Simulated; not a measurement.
Reaction (redistribution): `BB[O][AlH2]` + `O[SiH2][AlH2]` → `BB[SiH2]O` + `[AlH2][O][AlH2]`

Computed with an electronic-structure code on PBE0-D4/def2-TZVP structures; ΔE is electronic, products minus reactants. CCSD(T)/CBS adds triple-zeta CCSD(T) − MP2 to the extrapolated MP2 energy (def2 sets, frozen cores). Functionals use def2-TZVPP. HSE06 is defined as in plane-wave codes. One conformer a species, not always the lowest. Close contacts that the SMILES don't draw, and that count in the energies: H···B 1.34 Å in `BB[SiH2]O`.

```
             level  ΔE (kJ/mol)  difference from CCSD(T)/CBS
            PBE-D4        -73.0                         -7.0
         r2SCAN-D4        -77.2                        -11.2
            B97M-V        -70.8                         -4.8
        r2SCAN0-D4        -69.4                         -3.4
          HSE06-D4        -62.9                          3.1
           ωB97M-V        -67.7                         -1.7
              BLYP        -42.1                         23.9
             HSE06        -60.9                          5.1
      MP2/def2-SVP        -55.3                         10.7
SCS-MP2/def2-QZVPP        -62.1                          3.9
       CCSD(T)/CBS        -66.0                            0
```

Largest T1 diagnostic among the species: 0.014.

At CCSD(T), def2-SVP lies +29.7 kJ/mol from the extrapolated value and def2-TZVPP +5.7 kJ/mol. The D4 term adds −4.7 kJ/mol with B3LYP and −2.2 kJ/mol with PBE0; it sums over pairs of atoms, weighted by their polarisabilities, and B3LYP, whose exchange is more repulsive, gets the larger term.

B3LYP here is the variant with VWN-RPA as its local correlation; programs differ in this.

CCSD(T)/CBS has its own doubt, a few kJ/mol and more with outer-core shells, so smaller differences from it don't rank the levels.

Wall-clock times of runs on species here (7 to 10 atoms): CCSD(T)/def2-SVP single point (4 runs), 0.85 to 2.5 s each; PBE0-D4/def2-TZVPP single point (4 runs), 2.1 to 4 s each; r2SCAN-D4/def2-TZVPP single point (4 runs), 4.3 to 7.5 s each; wB97M-V/def2-TZVPP single point (4 runs), 9.5 to 16 s each; PBE0-D4/def2-TZVP relaxation (4 runs), 11 to 35 s each; PBE0-D4/def2-TZVP vibrational analysis (4 runs), 62 s to 1.9 min each. They ran on 2 threads of various Arm Neoverse processors. The hosts were shared, and the program was a development build.
